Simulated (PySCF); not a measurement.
HCl2Si, charge +1, singlet, at a GFN2-xTB geometry (a state made from the parent by changing its charge). Base run: M062X/6-31G** (PySCF).

Input for PySCF:
```python
from pyscf import gto, scf, dft

mol = gto.Mole()
mol.atom = '''
    Cl   -1.709449   -0.323751    0.003401
    Si   -0.006771    0.592767    0.008574
    Cl    1.716406   -0.284431   -0.009539
    H    -0.023478    2.040367   -0.015683
'''
mol.basis = '6-31g**'
mol.charge = 1
mol.spin = 0
mol.verbose = 4
mol.build()

mf = dft.RKS(mol)
mf.xc = 'm062x'
mf.kernel()
```

Each row names what was changed in the base input (with any setting that the change needs).

| change | E (Eh) | HOMO (eV) | HOMO-LUMO gap (eV) | core-seconds (rough) |
|---|---|---|---|---|
| base | -1210.11708 | -17.43 | 9.29 | 3 |
| functional = m06 | -1210.14265 | -16.05 | 7.06 | 4 |
| functional = bp86 | -1210.29067 | -14.80 | 4.86 | 2 |
| functional = pbe0; dispersion = d3bj | -1209.76218 | -16.14 | 7.08 | 2 |
| functional = b3lyp | -1210.22727 | -15.81 | 6.61 | 2 |
| functional = b97m_v | -1209.87745 | -15.20 | 5.54 | 30 |
| functional = pw6b95 | -1211.15449 | -16.20 | 7.18 | 3 |
| functional = hf | -1208.23126 | -19.43 | 13.76 | 0.8 |
| functional = wb97x_v | -1209.99547 | -18.55 | 11.65 | 50 |
| functional = b97-1 | -1210.06672 | -15.83 | 6.72 | 3 |
| functional = tpssh | -1210.22968 | -15.40 | 5.93 | 4 |
| functional = pbe0; dispersion = d4 | -1209.76157 | -16.14 | 7.08 | 2 |
| functional = lc_wpbe | -1209.82272 | -18.95 | 12.09 | 10 |

Total energies compare only within one method and basis.
